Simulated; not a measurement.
CH$_{7}$BOSi, SMILES `BO[SiH2]C`. Charge 0, multiplicity 1.

| atom | x (Å) | y (Å) | z (Å) |
| --- | --- | --- | --- |
| B1 | -0.397 | -0.550 | -2.155 |
| O2 | -0.457 | 0.248 | -1.075 |
| Si3 | -0.556 | -0.072 | 0.554 |
| C4 | 0.917 | 0.673 | 1.401 |
| H5 | -0.416 | -1.748 | -2.026 |
| H6 | -0.323 | -0.034 | -3.236 |
| H7 | -1.818 | 0.544 | 1.036 |
| H8 | -0.613 | -1.545 | 0.757 |
| H9 | 0.853 | 0.516 | 2.481 |
| H10 | 1.844 | 0.219 | 1.045 |
| H11 | 0.967 | 1.749 | 1.216 |

Problem. What are the harmonic wavenumbers in cm⁻¹ at PBE0-D4/def2-TZVP (finite differences of forces, unscaled)? (Estimate.)

Solution. The program gave: 57, 153, 190, 231, 305, 504, 669, 730, 764, 769, 880, 931, 963, 1022, 1059, 1228, 1280, 1399, 1444, 1448, 2215, 2233, 2530, 2624, 3052, 3136, 3143.

Problem. Is this a minimum?

Solution. Yes, all 27 modes are real.

Problem. Give the ideal-gas thermochemistry at 298.15 K and 1 bar (rigid rotor, harmonic oscillator; point group C1, symmetry number 1).

Solution. Zero-point energy 209.1 kJ/mol; H(298) − E = 229.1 kJ/mol; entropy 330.8 J/(mol·K), of which translation 162.5, rotation 105.3, vibration 63.0; G(298) − E = 130.5 kJ/mol. Modes under 100 cm⁻¹ are hindered rotations or soft bends, so the harmonic entropy is rough.

Problem. Rotational constants (cm⁻¹)?

Solution. 0.4882, 0.1133, 0.1025.

Wall times of runs on this molecule (11 atoms): PBE0-D4/def2-TZVP relaxation, 19 s; PBE0-D4/def2-TZVP vibrational analysis, 63 s. They ran on 2 threads of AMD EPYC 9R45. The hosts were shared, so the times are rough. The program was a development build.
